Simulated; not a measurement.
Tm I, 69 electrons, occupied as [Xe] 4f13 6s1 6p1 (not the ground configuration). All-electron calculation, scalar-relativistic Kohn-Sham, BLYP, spin-polarised, spherical densities, finite nucleus; open shells are filled with parallel spins first (spin-orbit coupling, left out, can overturn this in heavy ions); Fermi nuclear charge, rms radius 5.2256 fm. Program: a radial shooting solver on a logarithmic mesh with Libxc functionals.

Normalised radial functions P(r) = r R(r), r in bohr:

```
   r/bohr * 5s down, o 5p up, + 5p down (the largest magnitude, 1.05, reaches the edge; | marks zero, & curves that meet)
 0.002642                             &  *
   0.0031                             &  *
 0.003638                             &  *
  0.00427                             &   *
 0.005011                             &   *
  0.00588                             |&  *
   0.0069                             |&  *
 0.008097                             |&  *
 0.009502                             |&  *
  0.01115                             | & *
  0.01309                             | & *
  0.01536                             | +&
  0.01802                             | *&
  0.02115                             |*  &
  0.02482                             *   &
  0.02912                           * |    &
  0.03445                         *   |    &
  0.04043                        *    |     &
  0.04744                       *     |     &
  0.05568                      *      |    &
  0.06534                       *     |   &
  0.07667                         *   | &
  0.08998                            &|
   0.1056                         &   | *
   0.1239                       &     |     *
   0.1454                     &       |        *
   0.1706                     &       |         *
   0.2002                       &     |       *
    0.235                           & | *
   0.2758                         *   |  &
   0.3236                  *          |       &
   0.3798               *             |           &
   0.4492                *            |           &
   0.5272                      *      |       &
   0.6186                             |& *
    0.726                      &      |             *
    0.852              &              |                     *
   0.9998        &                    |                          *
    1.173     &                       |                          *
    1.377     &                       |                       *
    1.616        &                    |                 *
    1.896            &                |           *
    2.225                 &           |      *
    2.611                     &       |   *
    3.064                         &   | *
    3.596                           & |*
     4.22                            &*
    4.952                             &
    5.858                             &
    6.874                             &
    8.067                             &
    9.467                             &
    11.11                             &
    13.04                             &
     15.3                             &
    17.95                             &
```

5s down: eigenvalue -54.336 eV, 4 radial nodes at r = 0.0241, 0.0957, 0.249, 0.590 bohr, <r> = 1.23 bohr, 90 % of the charge inside 1.78 bohr. 5p up: eigenvalue -28.295 eV, 3 radial nodes at r = 0.0862, 0.252, 0.635 bohr, <r> = 1.47 bohr, 90 % of the charge inside 2.18 bohr. 5p down: eigenvalue -27.910 eV, 3 radial nodes at r = 0.0862, 0.252, 0.635 bohr, <r> = 1.47 bohr, 90 % of the charge inside 2.18 bohr.

Time and hardware: the run behind this took 0.44 s of wall time on one thread (processor not recorded).
